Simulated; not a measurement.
Reactions of CH₆Ge (`[CH3][GeH3]`).

Gas-phase electronic energies from the program, PBE0-D4/def2-TZVP geometries. CCSD(T)/CBS is the MP2 limit (def2-TZVPP, def2-QZVPP) plus CCSD(T) − MP2 in def2-TZVPP, frozen cores. This one scheme is used for every species, atoms too. Open shells (•) are unrestricted, without spin–orbit coupling. For Ge outer-core shells are correlated without core-valence functions, so the limit isn't a true one: a few kJ/mol of doubt a bond, and 10 to 20 or more in all where bonds break to atoms. Scalar relativity is left out up to krypton. Each species was taken in one conformer, which may not be the lowest.

**Question.** Order these by ΔE at CCSD(T)/CBS, lowest first. (Best estimate.)
A. `[CH3][GeH3]` → CH₄ + `[GeH2]`
B. `[CH3][GeH3]` → `[CH2][GeH3]`• + H•
C. `[CH3][GeH3]` + SiH₄ → `[SiH3][GeH3]` + CH₄
D. `[CH3][GeH3]` + `NCO[SiH2]Cl` → `Cl[SiH2][GeH3]` + `COCN`
E. `[CH3][GeH3]` + H• → `[CH3][GeH2]`• + H₂
F. `[CH3][GeH3]` + `O[SiH](O)O[Si](O)(F)F` → `[CH3][GeH2][F]` + `O[SiH](O)O[SiH](O)F`
G. `[CH3][GeH3]` + `C#C[SiH2]S` → `C#C[SiH2][GeH3]` + CH₃SH
H. `[CH3][GeH3]` + `[CH3]`• → `[CH2][GeH3]`• + CH₄

**Answer.** E (-18.3 kcal/mol), C (-8.4 kcal/mol), H (-2.3 kcal/mol), G (+19.6 kcal/mol), F (+23.0 kcal/mol), A (+36.2 kcal/mol), D (+39.5 kcal/mol), B (+110.6 kcal/mol).

Largest T1 diagnostic: 0.013, for `C#C[SiH2][GeH3]`.

Wall times of runs on species here (2 to 12 atoms): PBE0-D4/def2-TZVPP single point (18 runs), 0.05 to 14 s each on 2 to 4 threads, plus one NVIDIA H100 GPU for 2 of the runs; PBE0-D4/def2-TZVP vibrational analysis (15 runs), 0.15 s to 2.7 min each on 2 to 4 threads. They ran on various AMD EPYC, Arm Neoverse and Intel Xeon processors (where recorded). Some hosts and some GPUs were shared, and the program was a development build.
